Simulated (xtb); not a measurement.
C4H10AlO (SMILES [CH3][Al+][O]C(C)C), charge +1, singlet, at a GFN2-xTB geometry (such geometries of metal compounds can be far from the true shape), atoms displaced at random by about 0.06 Å a coordinate; xtb with GFN2-xTB.

Starting point, a job that works:

Input for xtb:
```
$ xtb mol.xyz --gfn 2 --chrg 1 --uhf 0 --opt --json

# file mol.xyz
16

Al    -0.06542254     0.66855067     1.30128174
C      0.06903483     1.22959873     3.16661769
H     -0.29836812     0.38988289     3.89153120
H     -0.50789339     2.07673989     3.27597479
H      1.01224494     1.53992239     3.38922084
O     -0.38682735     0.02571350    -0.20585409
C     -0.30643567    -0.41871088    -1.55797515
C     -0.30305659    -1.90820582    -1.55877453
C      0.93953416     0.17475103    -2.36676966
H     -1.33405825    -0.05535683    -1.93879320
H      0.60998990    -2.35577338    -1.02282293
H     -0.32657377    -2.29049011    -2.60396618
H     -1.18485210    -2.24809692    -0.84080590
H      0.98668916     1.25234674    -2.19110076
H      1.93189127    -0.15991565    -1.78033619
H      0.94862800    -0.13743814    -3.37508524
```

It converges to -18.42037 Eh.

Edit:
```diff
-$ xtb mol.xyz --gfn 2 --chrg 1 --uhf 0 --opt --json
+$ xtb mol.xyz --gfn 3 --chrg 1 --uhf 0 --opt --json
```

**Question.** Predict the outcome of the edited job.

**Answer.** --gfn 3 names no method. The program accepts it and gives the same energy as the correct input, -18.42037 Eh, so here the slip does no harm.

Edit:
```diff
-$ xtb mol.xyz --gfn 2 --chrg 1 --uhf 0 --opt --json
+$ xtb mol.xyz --gfn 2 --chrg 1 --uhf 0 --opt --optimise --json
```

**Question.** Predict the outcome of the edited job.

**Answer.** An option is misspelt. The program ignores the option; the run is otherwise unchanged.

Edit:
```diff
-$ xtb mol.xyz --gfn 2 --chrg 1 --uhf 0 --opt --json
+$ xtb mol.xyz --gfn 2 --chrg 1 --uhf 0 --opt --iterations 3 --json
```

**Question.** Predict the outcome of the edited job.

**Answer.** --iterations 3 is too few SCF cycles. The run doesn't converge: `-1- scf: Self consistent charge iterator did not converge`.
